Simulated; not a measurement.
Reaction (silylene formation by 1,1-elimination): `BC[SiH2]N=C=C` → `BCN=C=C` + `[SiH2]`

Program: an electronic-structure code. Geometries: PBE0-D4/def2-TZVP. ΔE: electronic, gas phase. CBS: MP2 limit from def2 TZ/QZ plus the TZ coupled-cluster correction, frozen cores. This one scheme is used for every species. Functionals use def2-TZVPP. B3LYP here is the variant with VWN-RPA as its local correlation; programs differ in this. One conformer a species, not always the lowest.

`BC[SiH2]N=C=C`:

```xyz
14

B    -1.777   -0.829   -1.351
C    -0.639    0.094   -1.823
Si   -0.097    1.113   -0.346
N     0.071    0.047    1.021
C     0.983   -0.256    1.751
C     1.937   -0.620    2.570
H    -1.569   -1.973   -1.071
H    -2.886   -0.395   -1.217
H     0.249   -0.417   -2.203
H    -0.966    0.863   -2.534
H    -1.144    2.095    0.025
H     1.178    1.821   -0.643
H     2.099   -0.074    3.489
H     2.562   -1.468    2.332
```

`BCN=C=C`:

```xyz
11

B    -1.336   -1.647    0.086
C    -0.204   -0.879   -0.650
N     0.813   -0.282    0.190
C     0.953    0.909    0.358
C     1.170    2.178    0.591
H    -2.200   -2.130   -0.584
H    -1.353   -1.774    1.273
H    -0.649   -0.156   -1.352
H     0.277   -1.634   -1.293
H     0.666    2.678    1.407
H     1.861    2.737   -0.027
```

`[SiH2]`:

Z-matrix (Å, degrees):
```
Si
H 1 1.525
H 1 1.525 2 91.2
```

```json
{"level": "r2SCAN-D4", "ΔE (kJ/mol)": "405.4"}
{"level": "PBE0-D4", "ΔE (kJ/mol)": "390.8"}
{"level": "B2PLYP", "ΔE (kJ/mol)": "377.3"}
{"level": "B3LYP", "ΔE (kJ/mol)": "360.4"}
{"level": "HF/def2-TZVPP", "ΔE (kJ/mol)": "364.4"}
{"level": "SCS-MP2/def2-TZVPP", "ΔE (kJ/mol)": "386.5"}
{"level": "CCSD/def2-TZVPP", "ΔE (kJ/mol)": "370.5"}
{"level": "SCS-MP2/def2-QZVPP", "ΔE (kJ/mol)": "392.3"}
```

**Question.** What does CCSD(T)/CBS give? (An estimate is asked.)

**Answer.** Computed: +383.8 kJ/mol. The listed levels differ from it by 21.6, 7.0, -6.5, -23.4, -19.4, 2.7, -13.3, 8.5 kJ/mol.

Largest T1 diagnostic among the species: 0.014.

From PBE to PBE0 (25 % exact exchange), in def2-TZVPP and without D4, ΔE moves by +14.2 kJ/mol. The D4 term adds +15.5 kJ/mol with B3LYP and +8.5 kJ/mol with PBE0; it sums over pairs of atoms, weighted by their polarisabilities, and B3LYP, whose exchange is more repulsive, gets the larger term.

CCSD(T)/CBS has its own doubt, a few kJ/mol and more with outer-core shells, so smaller differences from it don't rank the levels.

Wall times of runs on species here (3 to 14 atoms): CCSD(T)/def2-QZVPP single point, 2.1 s on 2 threads; PBE0-D4/def2-TZVPP single point (3 runs), 0.25 to 4.4 s each on 2 to 4 threads; r2SCAN-D4/def2-TZVPP single point (3 runs), 0.55 to 6.5 s each on 2 to 4 threads; PBE0-D4/def2-TZVP vibrational analysis (2 runs), 0.9 s to 3 min each on 2 threads; PBE0-D4/def2-TZVP relaxation (3 runs), 1.3 s to 1.7 min each on 2 to 4 threads; CCSD(T)/def2-TZVPP single point (3 runs), 0.35 s to 19 min each on 2 to 4 threads. They ran on Arm Neoverse V1 or Arm Neoverse V2 (where recorded). Some hosts were shared, and the program was a development build.
